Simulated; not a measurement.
Kinetic energies: the exact non-interacting value of the Kohn-Sham orbitals and orbital-free approximations, as 100 (|E| - |E exact|)/|E exact|, negative where the magnitude is too small. Species: Cr+ [Ar] 3d5; At2+ [Hg] 6p3. Method: non-relativistic Kohn-Sham, exchange-only LDA, spin-polarised, spherical densities, point nucleus; computed with a radial shooting solver on a logarithmic mesh with Libxc functionals. Every spin shell is full or empty, so the densities are truly spherical. Functionals are evaluated on that one density, not self-consistently.

functional           Cr+     At2+
exact (hartree)  1040.02  21251.7
Thomas-Fermi       -6.72    -4.52
von Weizsacker    -46.65   -65.33
TF + vW/9          -0.79    -0.66
TF + vW/5          +3.95    +2.42
LC94               -0.05    +0.03
APBEK              +0.06    +0.06
Perdew 92          -0.78    -0.66
Thakkar            -0.40    -0.79
Pearson            -1.38    -0.81
LKT               +25.78   +15.55
PG1               +20.57   +12.11
DePristo-Kress     -0.11    -0.19
Ernzerhof          -0.33    -0.46

Cost: of two timed runs behind this, the shorter took 0.21 s of wall time and the longer 0.42 s, on one thread (processor not recorded).
